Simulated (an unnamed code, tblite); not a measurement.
Forces on C₂₂H₂₈, a nanocrystal cut from cubic diamond at its PBE-D4/def2-SVP geometry. Total charge 0; singlet.

The xTB rows come from tblite. Single mean-field runs in def2-TZVP are fitted with def2-universal-jkfit.

GFN1-xTB (tblite), largest force 0.72 eV/Å:

```xyz
50
positions Å, forces eV/Å
C    -2.649    0.606    0.108   -0.392    0.454    0.013
C    -1.049    2.416   -0.677   -0.483    0.350    0.058
C    -2.446   -1.728   -0.790   -0.292   -0.268   -0.171
C    -1.824   -1.239    1.592   -0.092   -0.216    0.552
C    -0.223    0.545    0.802   -0.124    0.303    0.446
C     0.612   -1.299    2.309   -0.232   -0.213    0.511
C    -0.017   -1.782   -0.091   -0.129   -0.331    0.411
C     2.192    0.487    1.534    0.342    0.436    0.229
C    -0.841    0.062   -1.573   -0.421    0.323   -0.115
C     0.739    1.874   -2.353    0.114    0.190   -0.372
C     1.561    0.003   -0.865    0.430    0.301    0.136
C     1.356    2.357    0.031    0.390    0.329    0.316
C     2.403   -1.847    0.639    0.326   -0.284    0.009
C    -2.792   -0.886    0.451   -0.019   -0.015   -0.008
C    -1.211    0.926   -0.335    0.531   -0.486   -0.037
C     0.395    2.719   -1.113    0.007    0.014   -0.021
C    -1.003   -1.432   -1.224    0.340   -0.014   -0.207
C    -0.370   -0.955    1.177    0.195    0.266   -0.641
C     1.240    0.866    0.387   -0.448   -0.462   -0.326
C     2.059   -1.005    1.880    0.021   -0.016    0.004
C     1.440   -1.492   -0.504   -0.174   -0.001   -0.357
C     0.602    0.383   -2.011    0.003   -0.395   -0.041
H    -3.356    0.886   -0.704    0.326   -0.193    0.358
H    -2.911    1.231    0.990    0.133   -0.340   -0.371
H    -1.320    3.030    0.210    0.188   -0.277   -0.399
H    -1.762    2.689   -1.486    0.380   -0.132    0.331
H    -3.149   -1.496   -1.620    0.344   -0.048    0.384
H    -2.561   -2.811   -0.563    0.097    0.505   -0.061
H    -2.070   -0.650    2.503    0.084   -0.231   -0.460
H    -1.927   -2.313    1.867    0.022    0.486   -0.188
H    -0.473    1.157    1.703    0.104   -0.253   -0.373
H     0.352   -0.709    3.216    0.168   -0.233   -0.434
H     0.501   -2.372    2.582    0.105    0.484   -0.163
H    -0.117   -2.864    0.157    0.055    0.429   -0.150
H     1.962    1.112    2.426    0.074   -0.339   -0.388
H     3.238    0.724    1.239   -0.476   -0.174    0.122
H    -1.540    0.320   -2.402    0.309   -0.140    0.307
H     0.063    2.136   -3.195    0.263   -0.139    0.423
H     1.775    2.094   -2.691   -0.457   -0.121    0.211
H     2.608    0.218   -1.180   -0.432   -0.122    0.089
H     1.131    2.970    0.932    0.045   -0.274   -0.441
H     2.406    2.587   -0.259   -0.505   -0.110    0.071
H     2.328   -2.931    0.877   -0.026    0.508   -0.097
H     3.453   -1.658    0.325   -0.499   -0.027    0.135
H    -3.836   -1.097    0.769    0.424    0.089   -0.126
H     0.493    3.799   -1.355   -0.041   -0.437    0.102
H    -0.747   -2.039   -2.121   -0.152    0.217    0.355
H     2.753   -1.259    2.710   -0.284    0.106   -0.334
H     1.684   -2.099   -1.404   -0.054    0.215    0.384
H     0.850   -0.232   -2.905   -0.088    0.290    0.323
```

GFN2-xTB (tblite), largest force 0.67 eV/Å:

```
C -0.243 0.299 0.000
C -0.319 0.213 0.037
C -0.188 -0.168 -0.104
C -0.045 -0.143 0.355
C -0.071 0.174 0.256
C -0.161 -0.140 0.321
C -0.106 -0.134 0.347
C 0.217 0.288 0.135
C -0.283 0.263 0.029
C 0.072 0.124 -0.233
C 0.233 0.249 0.180
C 0.257 0.199 0.207
C 0.207 -0.178 0.010
C 0.062 0.007 -0.025
C 0.500 -0.449 -0.015
C -0.003 -0.066 0.007
C 0.263 0.070 -0.060
C 0.180 0.266 -0.590
C -0.432 -0.426 -0.290
C -0.037 0.010 -0.055
C -0.185 0.081 -0.191
C -0.031 -0.263 0.085
H 0.363 -0.207 0.394
H 0.150 -0.371 -0.416
H 0.202 -0.312 -0.442
H 0.414 -0.149 0.370
H 0.376 -0.055 0.428
H 0.101 0.560 -0.066
H 0.100 -0.259 -0.506
H 0.031 0.537 -0.203
H 0.119 -0.291 -0.429
H 0.179 -0.261 -0.482
H 0.108 0.535 -0.180
H 0.055 0.485 -0.146
H 0.082 -0.370 -0.435
H -0.528 -0.185 0.132
H 0.335 -0.141 0.357
H 0.294 -0.148 0.469
H -0.507 -0.129 0.233
H -0.480 -0.122 0.116
H 0.055 -0.308 -0.485
H -0.555 -0.126 0.084
H -0.025 0.563 -0.103
H -0.550 -0.032 0.155
H 0.447 0.090 -0.137
H -0.042 -0.463 0.103
H -0.144 0.241 0.381
H -0.297 0.108 -0.356
H -0.074 0.239 0.402
H -0.098 0.294 0.358
```

PBE0-D4/def2-TZVP (unnamed code), largest force 0.51 eV/Å:

```
C -0.059 0.136 -0.013
C -0.139 0.045 0.026
C -0.082 -0.087 -0.062
C 0.024 -0.051 0.137
C -0.031 0.078 0.115
C -0.097 -0.048 0.101
C -0.031 -0.093 0.098
C 0.063 0.132 0.023
C -0.107 0.078 -0.040
C 0.037 0.048 -0.121
C 0.116 0.072 0.026
C 0.104 0.039 0.098
C 0.099 -0.092 -0.010
C -0.106 -0.020 0.034
C 0.101 -0.083 0.014
C 0.009 0.110 -0.023
C 0.111 -0.022 -0.089
C 0.033 0.068 -0.108
C -0.097 -0.078 -0.043
C 0.070 -0.024 0.085
C -0.047 -0.018 -0.136
C 0.008 -0.139 -0.039
H 0.321 -0.138 0.353
H 0.128 -0.287 -0.385
H 0.134 -0.280 -0.388
H 0.328 -0.130 0.350
H 0.322 -0.086 0.377
H 0.064 0.492 -0.087
H 0.112 -0.250 -0.415
H 0.047 0.474 -0.140
H 0.107 -0.262 -0.386
H 0.120 -0.250 -0.413
H 0.058 0.474 -0.136
H 0.043 0.474 -0.108
H 0.088 -0.286 -0.397
H -0.467 -0.119 0.121
H 0.306 -0.113 0.364
H 0.291 -0.122 0.393
H -0.462 -0.103 0.171
H -0.459 -0.094 0.138
H 0.085 -0.279 -0.402
H -0.471 -0.111 0.114
H 0.016 0.493 -0.102
H -0.479 -0.066 0.141
H 0.481 0.096 -0.148
H -0.045 -0.498 0.110
H -0.117 0.265 0.395
H -0.319 0.116 -0.384
H -0.104 0.265 0.399
H -0.108 0.276 0.391
```

Wall times with 50 atoms in the input: PBE0-D4/def2-TZVP single point in the unnamed code, 9.5 s on one NVIDIA H100 GPU, with 2 threads of AMD EPYC 7R13. The times give a sense of scale. The hosts and some GPUs were shared, so the times are rough. The unnamed code was a development build.
